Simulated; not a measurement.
The protactinium ion Pa+ inside a hard spherical wall (all orbitals vanish at R), configuration held at [Rn] 5f2 7s2 and not refilled when levels cross. Calculated with a radial shooting solver on a logarithmic mesh with Libxc functionals: scalar-relativistic Kohn-Sham, LDA (Slater exchange, VWN5 correlation), spin-polarised, spherical densities, point nucleus; open shells are filled with parallel spins first (spin-orbit coupling, left out, can overturn this in heavy ions). Eigenvalues in eV for spin up, with the zero of energy where the potential of the charges vanishes at infinity; a dash marks a level that is unbound or too diffuse for the functional's potential to be trusted. A positive occupied level is held by the wall or, in an anion where self-interaction has pushed it up, behind a barrier. The pressure on the wall is -dE/dV.

[
 {"R (bohr)": "free", "E (hartree)": "-27192.1105", "kinetic (hartree)": "31867.079", "e(6s)": "-53.697", "e(6p)": "-30.112", "e(5f)": "-10.122", "e(7s)": "-10.056", "e(6d, empty)": "-9.011", "e(7p, empty)": "-5.862", "pressure (GPa)": "0"},
 {"R (bohr)": "20", "E (hartree)": "-27192.1105", "kinetic (hartree)": "31867.079", "e(6s)": "-53.697", "e(6p)": "-30.112", "e(5f)": "-10.122", "e(7s)": "-10.056", "e(6d, empty)": "-9.011", "e(7p, empty)": "-5.862", "pressure (GPa)": "< 0.0001"},
 {"R (bohr)": "15", "E (hartree)": "-27192.1105", "kinetic (hartree)": "31867.079", "e(6s)": "-53.697", "e(6p)": "-30.112", "e(5f)": "-10.122", "e(7s)": "-10.056", "e(6d, empty)": "-9.011", "e(7p, empty)": "-5.862", "pressure (GPa)": "< 0.0001"},
 {"R (bohr)": "8", "E (hartree)": "-27192.1045", "kinetic (hartree)": "31867.142", "e(6s)": "-53.482", "e(6p)": "-29.905", "e(5f)": "-9.910", "e(7s)": "-9.847", "e(6d, empty)": "-8.823", "e(7p, empty)": "-5.264", "pressure (GPa)": "0.290"},
 {"R (bohr)": "7", "E (hartree)": "-27192.0888", "kinetic (hartree)": "31867.265", "e(6s)": "-53.138", "e(6p)": "-29.579", "e(5f)": "-9.573", "e(7s)": "-9.446", "e(6d, empty)": "-8.505", "e(7p, empty)": "-4.381", "pressure (GPa)": "1.30"},
 {"R (bohr)": "6", "E (hartree)": "-27192.0361", "kinetic (hartree)": "31867.595", "e(6s)": "-52.388", "e(6p)": "-28.879", "e(5f)": "-8.827", "e(7s)": "-8.351", "e(6d, empty)": "-7.742", "e(7p, empty)": "-2.259", "pressure (GPa)": "5.88"},
 {"R (bohr)": "5", "E (hartree)": "-27191.8567", "kinetic (hartree)": "31868.539", "e(6s)": "-50.795", "e(6p)": "-27.417", "e(5f)": "-7.198", "e(7s)": "-5.265", "e(6d, empty)": "-5.861", "e(7p, empty)": "3.053", "pressure (GPa)": "29.7"},
 {"R (bohr)": "4", "E (hartree)": "-27191.1603", "kinetic (hartree)": "31871.853", "e(6s)": "-46.963", "e(6p)": "-23.784", "e(5f)": "-3.029", "e(7s)": "4.520", "e(6d, empty)": "-0.476", "e(7p, empty)": "17.853", "pressure (GPa)": "196"},
 {"R (bohr)": "3.5", "E (hartree)": "-27190.1215", "kinetic (hartree)": "31876.494", "e(6s)": "-42.889", "e(6p)": "-19.549", "e(5f)": "1.633", "e(7s)": "16.862", "e(6d, empty)": "6.030", "e(7p, empty)": "34.782", "pressure (GPa)": "587"},
 {"R (bohr)": "2.5", "E (hartree)": "-27181.0333", "kinetic (hartree)": "31911.700", "e(6s)": "-19.804", "e(6p)": "8.854", "e(5f)": "27.022", "e(7s)": "97.461", "e(6d, empty)": "48.405", "e(7p, empty)": "133.60", "pressure (GPa)": "7950"}
]

Cost: 10 timed runs behind this needed 0.43 to 0.52 s of wall time each (median 0.48 s), on one thread (processor not recorded).
